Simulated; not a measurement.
The numbers below are computed, except where a source is named.
Species: the mendelevium ion Md0.5+. Configuration: [Rn] 5f(up 6.5, down 6.5) 7s(up 1, down 0.5) (fractional occupations, a model configuration). Code: a radial shooting solver on a logarithmic mesh with Libxc functionals. Model: scalar-relativistic Kohn-Sham, PBE, spin-polarised, spherical densities, finite nucleus; Fermi nuclear charge, rms radius 5.89 fm (estimated from 0.836 A^(1/3) + 0.57 fm).

X-ray form factor f0, the Fourier transform of the density (f0(0) = 100.5):

| sin(theta)/lambda (1/angstrom) | f0 (electrons) |
|---|---|
| 0.05 | 99.182 |
| 0.1 | 95.822 |
| 0.15 | 91.430 |
| 0.2 | 86.622 |
| 0.25 | 81.716 |
| 0.3 | 76.931 |
| 0.4 | 68.274 |
| 0.5 | 61.100 |
| 0.6 | 55.222 |
| 0.8 | 46.204 |
| 1 | 39.593 |
| 1.25 | 33.345 |
| 1.5 | 28.328 |
| 2 | 20.620 |

Run time: the run behind this took 0.48 s of wall time on one thread (processor not recorded).
